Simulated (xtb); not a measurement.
C2H5FO2Si, SMILES C[Si@H](F)C(O)=O. All values are semi-empirical tight-binding results from xtb (GFN2-xTB unless named), good for trends rather than for accurate numbers. Geometry: GFN2-xTB. The structure was generated by enumeration; whether it is a known compound was not checked. The values are those of a single conformer.

| Property | Value |
|---|---|
| orbital gap | 3.71 eV |
| dipole moment | 2.45 D |
| zero-point energy | 44.1 kcal/mol |
| G − E(el) at 298.15 K (modified RRHO) | 23.5 kcal/mol |
| static polarisability (D4 model) | 63.2 bohr³ |
| solvation energy, GFN2-xTB/ALPB(water) | -6.9 kcal/mol |
| solvation energy, GFN2-xTB/ALPB(chcl3) | -6.3 kcal/mol |
